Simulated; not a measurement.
## Ligand exchange: C3H7I + InH2I → C3H6I2 + InH3

Species: C3H7I (1-iodopropane) `CCCI`, singlet; InH2I `[InH2][I]`, singlet; C3H6I2 (1,2-diiodopropane) `CC(I)CI`, singlet; InH3 `[InH3]`, singlet. The partners trade H for I: C–H and In–I bonds give way to C–I and In–H.

Shapes, held fixed at every level: PBE0-D4/def2-TZVP. Flexible molecules stand in one conformer, not always the lowest. Programs: an electronic-structure code. Electronic energies: no zero-point or thermal term.

```
               level                    kind  ΔE (kJ/mol)  less CCSD(T)/def2-TZVPP
       HF/def2-TZVPP            Hartree–Fock       +224.6                    +38.4
r2SCAN-D4/def2-TZVPP                meta-GGA       +194.8                     +8.6
 B3LYP-D4/def2-TZVPP           global hybrid       +190.1                     +3.9
  PBE0-D4/def2-TZVPP           global hybrid       +194.6                     +8.4
  wB97X-V/def2-TZVPP  range-separated hybrid       +194.9                     +8.7
      MP2/def2-TZVPP     perturbation theory       +186.8                     +0.6
  CCSD(T)/def2-TZVPP   coupled cluster or CI       +186.2                      0.0
```

The highest level, CCSD(T)/def2-TZVPP, gives ΔE = +186.2 kJ/mol; the levels span +186.2 to +224.6. The column of differences is taken from that level and isn't an error. No measured value is set beside it here. For atoms past krypton def2 sets carry core potentials with scalar relativity. Correlated rows may include outer-core shells of I, In, which these sets cover unevenly.

Time and hardware: 24 timed runs behind this (inputs of 4 to 11 atoms) needed 1.1 s to 3 min of wall time each (median 4.2 s), on 1 to 4 threads of various AMD EPYC and Arm Neoverse processors (where recorded), plus one NVIDIA H100 GPU for 6 of the runs. Some hosts and some GPUs were shared, so the times are rough. The program was a development build.
